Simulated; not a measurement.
Isolated molecules relaxed with PBE0-D4/def2-TZVP; ΔE leaves out vibrations. CCSD(T)/CBS adds triple-zeta CCSD(T) − MP2 to the extrapolated MP2 energy (def2 sets, frozen cores). Functionals use def2-TZVPP. HSE06 is defined as in plane-wave codes.

Consider the isomerisation: `C/C=C1\N[SiH2]1` → `C[SiH](C)C#N`.

`C/C=C1\N[SiH2]1`:

```xyz
12

C    -0.268    0.614   -1.883
C     0.413   -0.321   -0.938
C     0.315   -0.253    0.383
N    -0.361    0.582    1.306
Si    0.403   -0.740    2.114
H    -1.033    0.103   -2.479
H    -0.753    1.436   -1.352
H     0.444    1.050   -2.590
H     1.033   -1.107   -1.357
H    -1.296    0.931    1.160
H     1.504   -0.407    3.044
H    -0.400   -1.890    2.590
```

`C[SiH](C)C#N`:

Cartesian coordinates in Å:
```
C 1.156 -0.771 -0.916
Si -0.211 0.356 -0.349
C -1.309 -0.400 0.948
C 0.583 1.866 0.398
N 1.084 2.788 0.875
H 1.798 -0.272 -1.644
H 0.738 -1.666 -1.386
H 1.775 -1.086 -0.073
H -1.003 0.863 -1.498
H -0.726 -0.709 1.819
H -1.818 -1.280 0.547
H -2.068 0.311 1.280
```

```tsv
level	ΔE (eV)	difference from CCSD(T)/CBS
revPBE-D4	-2.01	0.34
r2SCAN-D4	-2.12	0.23
B97M-V	-2.17	0.18
PBE0-D4	-2.02	0.33
r2SCANh-D4	-2.12	0.23
r2SCAN0-D4	-2.13	0.22
BHLYP-D4	-2.32	0.03
ωB97M-V	-2.30	0.05
B2PLYP	-2.37	-0.02
revPBE	-2.09	0.26
r2SCANh	-2.12	0.23
r2SCAN0	-2.13	0.22
HSE06	-2.02	0.33
LC-ωPBE	-2.17	0.18
CCSD(T)/def2-SVP	-2.41	-0.06
SCS-MP2/def2-QZVPP	-2.49	-0.14
CCSD(T)/CBS	-2.35	0
```

(1) What do rigid-rotor, harmonic-oscillator terms from PBE0-D4/def2-TZVP frequencies (298.15 K, 1 bar) make of the CCSD(T)/CBS value? (An estimate is asked.)

Largest T1 diagnostic among the species: 0.013.

## Answers

(1) The program gave: ΔZPE = -0.02 eV, ΔH = -2.34 eV, ΔS = 22 J/(mol·K), ΔG = -2.41 eV.

From BLYP to BHLYP (50 % exact exchange), in def2-TZVPP and without D4, ΔE moves by −0.09 eV. Leaving LDA and LC-ωPBE aside and taking each functional with its dispersion term where it has one, the values, not all of them listed here, spread over 0.42 eV, from B2PLYP to PBE-D4. LDA lies +0.44 eV from PBE without D4.

CCSD(T)/CBS has its own doubt, a few kJ/mol and more with outer-core shells, so smaller differences from it don't rank the levels.

Wall-clock times of runs on species here (12 atoms): revPBE-D4/def2-TZVPP single point (2 runs), 1.7 to 1.8 s each; PBE0-D4/def2-TZVPP single point (2 runs), 2.4 to 2.5 s each; r2SCANh-D4/def2-TZVPP single point (2 runs), 3.7 to 4.1 s each; CCSD(T)/def2-SVP single point (2 runs), 4.1 to 4.3 s each; MP2/def2-QZVPP single point (2 runs), 19 to 21 s each; PBE0-D4/def2-TZVP vibrational analysis (2 runs), 2.2 to 2.3 min each. They ran on 4 threads of Arm Neoverse V2 (where recorded). Some hosts were shared, so the times are rough. The program was a development build.
